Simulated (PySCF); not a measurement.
FGe, SMILES [F][Ge] (connectivity only; charge and spin as stated), charge +1, multiplicity 1. Heavy atoms are numbered as in [F:1][Ge:2].

Coordinates come from a PBE0-D3(BJ)/def2-TZVPD optimisation. The multiplicity is an assumed one; other spin states were not compared.

Level of theory: PBE/def2-TZVPD run with PySCF.

Mulliken values depend strongly on the basis, most of all with diffuse functions as here. ESP charges are fitted to the potential on shells at 1.4 to 2.0 van der Waals radii. Atomic charges (e), one atom of each kind:

```json
[
 {"atom": "F1", "Mulliken": "-0.10", "IAO": "-0.35", "meta-Löwdin": "(withheld)", "ESP fit": "-0.13"},
 {"atom": "Ge2", "Mulliken": "1.10", "IAO": "1.35", "meta-Löwdin": "(withheld)", "ESP fit": "1.13"}
]
```

### Question
What belongs in the gaps? (An estimate is asked for; the answer gives what the named calculation found.)

### Answer

- F1, meta-Löwdin: -0.31
- Ge2, meta-Löwdin: 1.31
